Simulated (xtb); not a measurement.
OPb (SMILES [O]=[Pb]), singlet, at a GFN2-xTB geometry (such geometries of metal compounds can be far from the true shape). Base run: GFN2-xTB run with xtb 6.7.1.

Geometry (Å):
```xyz
2

Pb     0.0000     0.0000    -0.1706
O      0.0000     0.0000     1.7490
```
All else is at xtb's defaults.
Base energy -6.30787 Eh.

Each row names what was changed in the base input (with any setting that the change needs).

```csv
change,ΔE vs base (eV),SCF cycles,dipole (D)
base,0.00,12,6.92
charge = 0; multiplicity = 5,10.96,10,0.19
charge = 2; multiplicity = 1,37.60,11,-
charge = 1; multiplicity = 2,14.22,10,-
charge = 1; multiplicity = 4,20.59,10,-
charge = 0; multiplicity = 3,3.55,8,5.14
charge = -1; multiplicity = 2,-2.87,10,-
```

All states are at the same geometry, so the differences are vertical. In GFN-xTB differences between charges lack an empirical shift and aren't ionisation energies, and spin states lack spin polarisation.
